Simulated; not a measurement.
The numbers below are computed, except where a source is named.
Valence configurations of Th (all share [Rn]). Code: a radial shooting solver on a logarithmic mesh with Libxc functionals. Model: scalar-relativistic Kohn-Sham, BLYP, spin-polarised, spherical densities, finite nucleus; open shells are filled with parallel spins first (spin-orbit coupling, left out, can overturn this in heavy ions); Fermi nuclear charge, rms radius 5.7848 fm. Energies are relative to 6d2 7s2; eigenvalues in eV for spin up.

valence          E (eV)  moment (Bohr magnetons)   e(5f)   e(6d)   e(7p)   e(7s)
5f0.5 6d1.5 7s2  -0.054                        2  -2.414  -2.775       -  -4.260
6d2 7s2           0.000                        2       -  -3.175       -  -4.450
5f1 6d1 7s2       0.299                        2  -1.271  -2.397       -  -4.065
6d2.5 7s1.5       0.332                        3       -  -2.945       -  -4.347
5f0.5 6d2 7s1.5   0.420                        3  -1.949  -2.583       -  -4.179
6d3 7s1           0.571                        4       -  -2.714       -  -4.243
5f1 6d2 7s1       1.393                        4  -0.527  -2.103       -  -3.959
6d4               2.160                        4       -  -2.241       -       -
6d2 7s1 7p1       2.548                        4       -  -4.262  -1.904  -5.425
6d3 7p1           3.785                        4       -  -3.712  -1.726       -

NIST lists [Rn] 6d2 7s2 as the ground configuration; this level of theory puts 5f0.5 6d1.5 7s2 lower, by 0.054 eV. The energies are those of spherical high-spin densities, not of single terms.

Time and hardware: 10 timed runs behind this took 0.21 to 0.22 s of wall time each (median 0.21 s), on one thread (processor not recorded).
